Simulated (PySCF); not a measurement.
Acid–base and redox partners of c1ccncc1. All species are isolated molecules in the gas phase. One relaxed conformer stands for each flexible species; it need not be the lowest. Strings in code marks are SMILES.

The four lowest singlet excitations (Tamm–Dancoff). Level of theory: PBE-D3(BJ)/def2-TZVP // PBE0-D4/def2-TZVP run with PySCF. Excitations are Tamm–Dancoff values on a coarser integration grid. The basis has no diffuse functions, so Rydberg states are missing or too high.

| state | energy (eV) | wavelength (nm) | oscillator strength |
|---|---|---|---|
| S1 | 1.82 | 681 | 0.000 |
| S2 | 4.33 | 286 | 0.003 |
| S3 | 4.94 | 251 | 0.168 |
| S4 | 5.00 | 248 | 0.004 |

Question: Say which member gives these states.
A. `C1=CN=C[CH+]C1` (not the most basic site)
B. `c1cc[nH+]cc1`
C. `C1=CN=CC[CH+]1` (not the most basic site)

Answer: C, `C1=CN=CC[CH+]1` (not the most basic site)
